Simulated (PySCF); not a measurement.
# Telling isomers of C₅H₁₂O₂Si₂ apart by NMR

[PySCF 2.14: GFN2-xTB geometry; σ from GIAO-PBE0/pcSseg-1; one computed conformer; no solvent model; non-relativistic; fast rotation and ring inversion assumed for equivalent nuclei]

Shifts are taken against calculated references (same method and geometry level): 1H, 13C against TMS. Where no couplings were computed, multiplicities follow the n + 1 count of equivalent neighbours, and m marks all less simple cases (inequivalent or close neighbours, rings, F or P nearby). Shifts are as computed. Against solution values, carbons near 30 ppm lie about +3 ppm off and those near 130 ppm about +5 ppm. Of 1309 compounds with measured shifts, 239 miss one by over three times the rms of a fit or turn the order of signals round; such compounds aren't used in these exercises.

(1) Tabulate the signals of `CCC1=C(OC)[SiH2][SiH2]O1`, `O=C(/C=C/O[SiH3])CC[SiH3]` and their relative energies.

(2) What is the quickest way to tell CCC1=C(OC)[SiH2][SiH2]O1 from O=C(/C=C/O[SiH3])CC[SiH3]?

Results:

(1) 
| SMILES | carbon types | δC | δH | E rel. (kcal/mol) |
| --- | --- | --- | --- | --- |
| CCC1=C(OC)[SiH2][SiH2]O1 | 2×C 1×CH2 2×CH3 | 168.2, 140.5, 62.3, 28.0, 15.0 | 5.33 (m, 2H), 4.67 (m, 2H), 3.93 (s, 3H), 2.36 (q, 2H), 1.08 (t, 3H) | 1.7 |
| O=C(/C=C/O[SiH3])CC[SiH3] | 1×C 2×CH 2×CH2 | 207.3, 167.0, 116.5, 42.7, 4.7 | 7.93 (d, 1H), 5.93 (d, 1H), 5.10 (s, 3H), 4.13 (t, 3H), 2.62 (t, 2H), 0.71 (m, 2H) | 0.0 |

Energies are electronic energies at PBE0/pcSseg-1 on these geometries, without zero-point or thermal terms, each for the one conformer computed, which needn't be the lowest.

(2) Both give the same number of carbon signals, but DEPT or the intensities differ. The first has an alkene carbon bearing oxygen (C) at 140.5 ppm, the second an alkene carbon bearing oxygen (CH) at 167.0 ppm. Their most deshielded carbons lie at 168.2 and 207.3 ppm. In the proton spectra the most deshielded non-exchanging signals are 5.33 (m, 2H) and 7.93 (d, 1H).

Time and hardware: of two timed runs behind this (PBE0/pcSseg-1 NMR shielding; inputs of 21 atoms), the shorter took 48 s of wall time and the longer 95 s, on one thread of Arm Neoverse N1 or Arm Neoverse V2. The hosts were shared with other jobs.
